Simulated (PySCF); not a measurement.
# Substituent chemical shifts

Parent skeleton `[CH3:1][CH:2]([SiH3:3])[C:4](=[S:5])[CH2:6][F:7]`; one hydrogen on atom 2 is replaced by X. Hydrogens on one atom are averaged.

Computed data (PySCF 2.14.0 with density-fitted response routines): structure optimised with GFN2-xTB, PBE0/pcSseg-1 with gauge-including orbitals. In vacuum, fast rotation and ring inversion assumed for equivalent nuclei, relativity neglected, single conformer.

δ = σ(ref) − σ, references computed at the same level: ¹³C (186.93 ppm) and ²⁹Si (349.16 ppm) and ¹H (31.72 ppm) vs TMS; CS2 for ³³S (503.73 ppm); ¹⁹F (170.95 ppm) against CFCl3.

Known members:
| X | C1 | C2 | Si3 | C4 | S5 | C6 | F7 | H(C1) | H(Si3) |
| --- | --- | --- | --- | --- | --- | --- | --- | --- | --- |
| allyl | 30.2 | 61.2 | -29.9 | 274.8 | 892.9 | 96.3 | -212.7 | 1.79 | 4.07 |
| CHF2 | 20.2 | 65.6 | -34.9 | 267.9 | 962.8 | 96.1 | -215.0 | 1.90 | 4.11 |
| vinyl | 25.2 | 68.1 | -24.1 | 268.1 | 900.6 | 95.9 | -212.1 | 1.91 | 4.13 |
| SCH3 | 30.4 | 53.8 | -42.5 | 275.9 | 1011.9 | 95.8 | -221.1 | 1.83 | 4.12 |
| CH2F | 27.4 | 61.8 | -39.7 | 273.3 | 969.3 | 96.4 | -211.8 | 1.96 | 3.93 |

Four more derivatives gave (δ, ppm):
```tsv
compound	C1	C2	Si3	C4	S5	C6	F7	H(C1)	H(Si3)
1	30.6	51.4	-25.1	274.0	886.4	96.9	-213.7	1.90	4.20
2	29.2	61.6	-30.2	275.7	921.1	96.1	-213.9	1.63	4.03
3	27.9	57.2	-27.2	275.9	917.5	96.3	-211.9	1.80	4.06
4	22.5	59.3	-28.7	277.7	911.4	96.6	-211.4	1.36	4.14
```

Q: Their substituents are C2H5, CH3, cPr, propynyl. Which is which?

A: 1: X = propynyl (CC#C[C@](C)([SiH3])C(=S)CF); 2: X = C2H5 (CC[C@@](C)([SiH3])C(=S)CF); 3: X = CH3 (CC(C)([SiH3])C(=S)CF); 4: X = cPr (C[C@]([SiH3])(C(=S)CF)C1CC1).

Unscaled 19F shifts against computed CFCl3 carry errors that often reach 10 to 50 ppm.

Cost: 9 timed runs behind this (PBE0/pcSseg-1 NMR shielding; inputs of 19 to 23 atoms) took 57 s to 1.8 min of wall time each (median 72 s), on one thread of Arm Neoverse N1 or Arm Neoverse V1. The hosts were shared with other jobs, which can slow a run.
